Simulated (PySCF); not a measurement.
# `C#CC1(Br)CC(=O)C1`, C₆H₅BrO

Geometry:
| atom | x (Å) | y (Å) | z (Å) |
| --- | --- | --- | --- |
| C1 | 2.432 | 0.606 | 1.021 |
| C2 | 1.375 | 0.562 | 0.458 |
| C3 | 0.116 | 0.538 | -0.229 |
| Br4 | -0.073 | 2.236 | -1.259 |
| C5 | -1.111 | 0.217 | 0.650 |
| C6 | -1.269 | -1.080 | -0.120 |
| O7 | -1.981 | -2.029 | 0.000 |
| C8 | -0.151 | -0.723 | -1.079 |
| H9 | 3.353 | 0.631 | 1.522 |
| H10 | -1.952 | 0.897 | 0.522 |
| H11 | -0.911 | 0.107 | 1.716 |
| H12 | -0.502 | -0.522 | -2.091 |
| H13 | 0.670 | -1.438 | -1.130 |

Computed, not measured: PySCF, GIAO PBE/pcSseg-1 magnetisability, rotational g tensor and spin-rotation constants, non-relativistic, gas phase. Geometry: GFN2-xTB.

The calculation is non-relativistic, which matters for the atoms heavier than Zn.

(1) What are the magnetisability and the molar susceptibility?

(2) Split it along the inertial axes a, b, c into diamagnetic and paramagnetic parts about the centre of mass, with the quadrupole moment.

(3) And the rotational g tensor?

Answers

(1) Isotropic -1229 × 10⁻³⁰ J/T², or -74.0 × 10⁻⁶ cm³/mol; principal values -1384, -1173, -1129 × 10⁻³⁰ J/T², anisotropy 236 × 10⁻³⁰ J/T² (root of half the summed squared differences of the principal values). The susceptibility is in cgs units.

(2) 
```
axis  χ (10⁻⁶ cm³/mol)  diamagnetic (10⁻⁶ cm³/mol)  paramagnetic (10⁻⁶ cm³/mol)  summed x² of all electrons (Å²)  quadrupole Θ (D Å)
   a             -72.6                      -678.6                        606.0                            237.0              -16.22
   b             -78.8                     -1167.5                       1088.7                            121.8              +11.24
   c             -70.6                     -1522.1                       1451.4                             38.2               +4.98
```
Anisotropies 2χaa − χbb − χcc = +4.2 and 2χbb − χaa − χcc = -14.3 × 10⁻⁶ cm³/mol. Θ is traceless in Buckingham's convention.

(3) 
| axis | rotational constant (GHz) | g | nuclear part | electronic part |
| --- | --- | --- | --- | --- |
| a | 2.0480 | -0.0232 | 0.5599 | -0.5831 |
| b | 1.0157 | -0.0163 | 0.5032 | -0.5195 |
| c | 0.7626 | -0.0138 | 0.5062 | -0.5200 |

Asymmetric top; isotopes 79Br, 12C, 1H, 16O; no vibrational averaging.

The PySCF run behind this (13 atoms in its input) needed 32 s (wall time) on one thread of Intel Xeon 6975P-C, with a peak memory of 0.73 GiB. The host was shared, so the time is rough.
